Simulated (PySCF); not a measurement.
# Polarisability and C₆ of Po (polonium, neutral)

[Xe] 4f14 5d10 6s2 6p3 7s1, high-spin 5S determinant (an excited configuration). Computed with PySCF 2.14 in aug-cc-pwCVTZ-DK3, with scalar relativity by spin-free X2C-1e. Coupled (time-dependent) response in atomic units; α is the mean over directions.

```tsv
method	mean α (bohr³)	C₆ (like pair)	S(−4)
PBE0	399.3	6631	156200
```

S(−4) is the Cauchy moment in α(ω) = α(0) + S(−4) ω² + …

α(iu) at PBE0:

```tsv
u (hartree)	α(iu) (bohr³)
0	399.3
0.0500	208.0
0.100	96.20
0.200	41.97
0.300	27.15
0.500	15.62
0.750	9.689
1.00	6.788
1.50	4.066
2.00	2.803
3.00	1.612
5.00	0.7429
```

Spin-orbit coupling, which splits the p, d and f shells strongly at this Z, is absent. Spin-orbit coupling is strong in this species (close to jj coupling), so the high-spin LS determinant is a model state, not a physical level. The outer electron is Rydberg-like, and this basis confines it to a smaller radius and binds it less than a complete one would.
